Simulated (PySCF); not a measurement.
Correlation energy of Mg (magnesium, neutral)

[Ne] 3s2, closed-shell 1S. Calculation: PySCF 2.14, in dyall-av3z; the non-relativistic Hamiltonian (point nucleus). Frozen: [Ne]; 2 electrons correlated; the 22 highest virtual orbitals of each spin left out.

With two correlated electrons CCSD is exact within the correlated space (frozen core and kept virtual orbitals).

| level | correlation energy (mhartree) |
| --- | --- |
| CCSD | -33.92 |

Diagnostics: T1 = 0.017, D1 = 0.0242, largest double amplitude 0.075.

Cost of the coupled-cluster step: of the order of 10 core-seconds, for 2 correlated electrons.

Iterations:

```
CC2 = 0
CCSD nocc = 1, nmo = 90
frozen orbitals [0, 1, 2, 3, 4, 95, 96, 97, 98, 99, 100, 101, 102, 103, 104, 105, 106, 107, 108, 109, 110, 111, 112, 113, 114, 115, 116]
max_cycle = 100
direct = 0
conv_tol = 1e-08
conv_tol_normt = 1e-06
diis_space = 8
diis_start_cycle = 0
Init t2, MP2 energy = -199.638544713791  E_corr(MP2) -0.0240901499071608
Init E_corr(CCSD) = -0.0240901499076966
cycle = 1  E_corr(CCSD) = -0.0289729848354794  dE = -0.00488283493  norm(t1,t2) = 0.048441
cycle = 2  E_corr(CCSD) = -0.0314184268010576  dE = -0.00244544197  norm(t1,t2) = 0.0251531
cycle = 3  E_corr(CCSD) = -0.0339298541817207  dE = -0.00251142738  norm(t1,t2) = 0.0135035
cycle = 4  E_corr(CCSD) = -0.0339135150913805  dE = 1.63390903e-05  norm(t1,t2) = 0.00115348
cycle = 5  E_corr(CCSD) = -0.0339263440494711  dE = -1.28289581e-05  norm(t1,t2) = 0.000147522
cycle = 6  E_corr(CCSD) = -0.0339254103991304  dE = 9.33650341e-07  norm(t1,t2) = 3.23544e-05
cycle = 7  E_corr(CCSD) = -0.0339241719259607  dE = 1.23847317e-06  norm(t1,t2) = 7.50943e-06
cycle = 8  E_corr(CCSD) = -0.0339245291677412  dE = -3.57241781e-07  norm(t1,t2) = 2.10102e-06
cycle = 9  E_corr(CCSD) = -0.033924440128344  dE = 8.90393973e-08  norm(t1,t2) = 5.44456e-07
cycle = 10  E_corr(CCSD) = -0.0339244381455333  dE = 1.98281069e-09  norm(t1,t2) = 5.3201e-08
CCSD converged
E(CCSD) = -199.6483790020296  E_corr = -0.03392443814553328
```
